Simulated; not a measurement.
Problem. The radium ion Ra87+, 1s1. Method: non-relativistic Kohn-Sham, exchange-only PBE, spin-polarised, spherical densities, point nucleus; computed with a radial shooting solver on a logarithmic mesh with Libxc functionals. Every spin shell is full or empty, so the densities are truly spherical. Functionals are evaluated on that one density, not self-consistently. Rank these exchange functionals by their error against the exact value of the orbitals, and give that value: LDA, B88, PBE, PBEsol, revPBE, PW86, OPTX, WC, TPSS, revTPSS, r2SCAN.

Solution. Exact: -27.4936 hartree. From best to worst, with 100 (|E| - |E exact|)/|E exact| (equal figures are ties): revTPSS 0.00, r2SCAN 0.00, TPSS 0.00, PW86 -0.36, OPTX -0.61, revPBE -0.63, B88 -0.87, PBE -2.09, WC -4.04, PBEsol -6.33, LDA -14.23.

The calculation behind this took 0.08 s of wall time on one thread (processor not recorded).
